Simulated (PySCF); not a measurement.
Isomers of C2H13OPSi3, one GFN2-xTB conformer each. Single-point energies are computed at PBE0/pcSseg-1 (PySCF, gas phase, no added dispersion term), electronic only.

Question: Rank them by PBE0/pcSseg-1 energy, lowest first (kJ/mol).
A. `[CH3:1][Si@H:2]([O:3][SiH3:4])[Si@@H:5]([CH3:6])[PH2:7]` with C1–Si2–O3–Si4 -43°, C1–Si2–Si5–C6 157°, Si2–Si5–P7–H -65° and -158°
B. `[CH3:1][SiH2:2][Si@@:3]([CH3:4])([OH:5])[SiH2:6][PH2:7]` with C1–Si2–Si3–C4 -137°, Si2–Si3–O5–H -168°, Si2–Si3–Si6–P7 82°, Si3–Si6–P7–H -57° and -150°

Answer: A (0.0), B (83.3).

As drawn, the higher has an O–H bond, which the lower lacks. GFN2-xTB itself gives, in the same order: 0.0, 199.9. Both levels put the same isomer lowest.

Q: Which frontier levels, dipoles and rotational constants go with these structures?

A: 
| SMILES | HOMO (eV, PBE0/pcSseg-1) | LUMO (eV) | dipole (D) | A, B, C (MHz) |
| --- | --- | --- | --- | --- |
| C[Si@H](O[SiH3])[Si@@H](C)P | -7.19 | -0.32 | 1.35 | 1859, 604.7, 487.0 |
| C[SiH2][Si@@](C)(O)[SiH2]P | -7.26 | -0.71 | 1.34 | 1648, 608.4, 570.7 |

Run times: of two timed runs behind this (PBE0/pcSseg-1 NMR shielding; inputs of 20 atoms), the shorter took 39 s of wall time and the longer 2.2 min, on one thread of Arm Neoverse V2 or Intel Xeon at 2.5 GHz. The hosts were shared, so the times are rough.
